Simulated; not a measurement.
`[NH2][Mo](=[O])([F])=[S]` + `CC#CCC` → `[CH3][Mo]([NH2])(=[O])=[S]` + `CCC#CF` at 500 K and 1 bar (formal exchange of groups at a Mo–F bond).

Calculated with an electronic-structure code (gas phase, PBE0-D4/def2-TZVP geometries, no zero-point term in ΔE). CBS: MP2 limit from def2 TZ/QZ plus the TZ coupled-cluster correction, frozen cores. def2 core potentials past Kr. For Mo outer-core shells are correlated without core-valence functions, which leaves a few kJ/mol of doubt a bond. One conformer a species, not always the lowest.

```csv
species,CCSD(T)/CBS energy (Eh),H − E (kJ/mol),S (J/(mol·K))
`[NH2][Mo](=[O])([F])=[S]`,-696.93442,128.9,398.0
`CC#CCC`,-195.02434,342.7,405.5
`[CH3][Mo]([NH2])(=[O])=[S]`,-636.95679,224.2,428.3
`CCC#CF`,-254.91180,243.8,365.5
```

H − E and S are ideal-gas, rigid-rotor, harmonic terms from PBE0-D4/def2-TZVP, for one conformer and one mirror image of each species. 1 Eh = 2625.50 kJ/mol, R = 8.31446 J/(mol·K).

**Question.** By hand: ΔE, ΔH, ΔS and ΔG.

**Answer.** ΔE = (-636.95679) + (-254.91180) − (-696.93442) − (-195.02434) = 0.09017 Eh = 236.7 kJ/mol. Δ(H − E) = 224.2 + 243.8 − 128.9 − 342.7 = -3.6, so ΔH = 233.1 kJ/mol. ΔS = 428.3 + 365.5 − 398.0 − 405.5 = -9.7 J/(mol·K). ΔG = 233.1 − 500 × (-9.7)/1000 = 237.9 kJ/mol.

**Question.** By hand: the equilibrium constant, and the temperature at which ΔG would vanish if ΔH and ΔS stayed fixed.

**Answer.** log₁₀ K = −ΔG/(RT ln 10) = -24.9. ΔH and −TΔS have one sign here, so there is no such temperature.

The number of gas molecules stays the same, so ΔS is small and ΔH decides. A doubt of 5 kJ/mol in ΔE shifts log₁₀ K by 0.5 here. Other conformers and mirror images would add mixing entropy, several J/(mol·K) or more a flexible species. Modes under 60 cm⁻¹, often nearly free rotors, make the harmonic entropy too high. These are equilibria of isolated gas molecules and say nothing of rates. Largest T1 diagnostic: 0.025 (customary marks: 0.02 for closed shells, 0.045 for open ones).

ΔS is within the doubt of such terms, so its sign, and with it that verdict, could turn.

Wall-clock times of runs on species here (7 to 13 atoms): PBE0-D4/def2-TZVP relaxation (4 runs), 17 to 31 s each on 2 to 4 threads, plus one NVIDIA H100 GPU for one of the runs; PBE0-D4/def2-TZVP vibrational analysis (4 runs), 74 s to 3.1 min each on 2 to 4 threads, plus one NVIDIA H100 GPU for one of the runs. They ran on various AMD EPYC, Arm Neoverse and Intel Xeon processors. The hosts and some GPUs were shared, so the times are rough. The program was a development build.
